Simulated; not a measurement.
The numbers below are computed, except where a source is named.
All-electron atom: P V in [Ne] 3s1 (the NIST ground configuration).

Level of theory: non-relativistic Kohn-Sham, PBE, spin-polarised, spherical densities, point nucleus; open shells are filled with parallel spins first (a radial shooting solver on a logarithmic mesh with Libxc functionals).

Energy parts (eV):
total: -9170.431
kinetic: 9160.263
electron-nucleus: -21210.632
Hartree: 3467.060
exchange-correlation: -587.122

Orbitals (lengths in bohr, moments of r in powers of bohr; <r^-3> diverges for s and p1/2):
orbital  occ.  eigenvalue (eV)    <r^2>   <1/r>      <r^4>  <r^-3>
1s up       1        -2136.358  0.01454   14.57  0.0005453       -
1s down     1        -2136.128  0.01454   14.56  0.0005454       -
2s up       1        -229.2558   0.3211   2.818     0.1876       -
2s down     1        -228.8453   0.3202   2.820     0.1859       -
2p up       3        -180.8966   0.2909   2.720     0.1830   63.47
2p down     3        -180.4990   0.2894   2.723     0.1802   63.61
3s up       1         -59.4017    2.904  0.8670      12.82       -

The highest occupied level is 3s up at -59.402 eV. For comparison, the ionisation energy in NIST's Atomic Spectra Database is 65.025 eV (measured). In exact Kohn-Sham theory the highest level is minus the ionisation energy, but local and semilocal functionals leave it too shallow, through self-interaction and a potential that decays too fast; potentials with the right tail come closer.

The calculation behind this needed 0.09 s of wall time on one thread (processor not recorded).
